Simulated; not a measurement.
2 `C[O][In]([CH3])[F]` → `C[O+]1[In@-]([CH3])([F])[O+](C)[In@-]1([CH3])[F]`  (dimerisation)

Program: an electronic-structure code. Geometries: PBE0-D4/def2-TZVP. ΔE: electronic, gas phase. CCSD(T)/CBS adds triple-zeta CCSD(T) − MP2 to the extrapolated MP2 energy (def2 sets, frozen cores). Functionals use def2-TZVPP. HSE06 is defined as in plane-wave codes. Elements past krypton have def2 core potentials. For In outer-core shells are correlated without core-valence functions, which leaves a few kJ/mol of doubt a bond. Each species was taken in one conformer, which may not be the lowest.

`C[O][In]([CH3])[F]`:

Z-matrix (Å, degrees):
```
C
O 1 1.408
H 1 1.097 2 109.7
H 1 1.096 2 113.4 3 -120.9
H 1 1.097 2 109.7 3 118.3
In 2 1.966 1 122.6 3 120.8
F 6 1.965 2 106.1 1 0.0
C 6 2.116 2 132.7 1 -179.9
H 8 1.088 6 108.8 2 -174.6
H 8 1.089 6 109.5 2 -54.2
H 8 1.089 6 109.3 2 65.3
```

`C[O+]1[In@-]([CH3])([F])[O+](C)[In@-]1([CH3])[F]`:

```xyz
22

C     1.166    0.908    2.237
O     0.441    0.813    1.018
In    1.438    0.213   -0.777
C     1.749    1.672   -2.290
F     2.771   -1.056   -0.101
O    -0.319   -1.002   -0.888
C    -0.211   -2.380   -1.216
In   -1.315   -0.404    0.909
C    -3.199    0.563    0.741
F    -0.872   -1.873    2.131
H     1.570   -0.061    2.540
H     1.993    1.615    2.124
H     0.513    1.281    3.031
H     1.118    1.441   -3.148
H     2.794    1.669   -2.596
H     1.484    2.655   -1.902
H     0.269   -2.493   -2.193
H     0.375   -2.925   -0.471
H    -1.207   -2.828   -1.278
H    -3.562    0.468   -0.282
H    -3.085    1.618    0.985
H    -3.912    0.105    1.425
```

| level | ΔE (kJ/mol) | difference from CCSD(T)/CBS |
| --- | --- | --- |
| LDA (SPW92) | -219.3 | 20.8 |
| revPBE-D4 | -186.5 | 53.6 |
| r2SCAN-D4 | -218.1 | 22.0 |
| B97M-V | -214.3 | 25.8 |
| HSE06-D4 | -210.5 | 29.6 |
| CAM-B3LYP-D4 | -220.2 | 19.9 |
| PBE0 | -193.7 | 46.4 |
| CCSD(T)/def2-SVP | -276.8 | -36.7 |
| SCS-MP2/def2-TZVPP | -228.3 | 11.8 |
| SCS-MP2/def2-QZVPP | -230.0 | 10.1 |
| CCSD(T)/CBS | -240.1 | 0 |

Largest T1 diagnostic among the species: 0.016.

Leaving LDA and LC-ωPBE aside and taking each functional with its dispersion term where it has one, the values, not all of them listed here, spread over 49.2 kJ/mol, from BHLYP-D4 to revPBE-D4. LDA lies −47.9 kJ/mol from PBE without D4. From r2SCAN to r2SCAN0 (25 % exact exchange), in def2-TZVPP and without D4, ΔE moves by −9.3 kJ/mol. At CCSD(T), def2-SVP lies −36.7 kJ/mol from the extrapolated value and def2-TZVPP +5.0 kJ/mol.

CCSD(T)/CBS has its own doubt, a few kJ/mol and more with outer-core shells, so smaller differences from it don't rank the levels.

Wall times of runs on species here (11 to 22 atoms): revPBE-D4/def2-TZVPP single point (2 runs), 2 to 18 s each on 4 threads, plus one NVIDIA H100 GPU for one of the runs; r2SCAN-D4/def2-TZVPP single point (2 runs), 5 to 22 s each on 4 threads, plus one NVIDIA H100 GPU for one of the runs; B3LYP-D4/def2-TZVPP single point (2 runs), 4.6 to 29 s each on 4 threads, plus one NVIDIA H100 GPU for one of the runs; CCSD(T)/def2-TZVPP single point (2 runs), 3.9 to 5.6 min each on 4 threads, plus one NVIDIA H100 GPU for one of the runs. They ran on AMD EPYC 7R13 or Arm Neoverse V2. The hosts and some GPUs were shared, so the times are rough. The program was a development build.
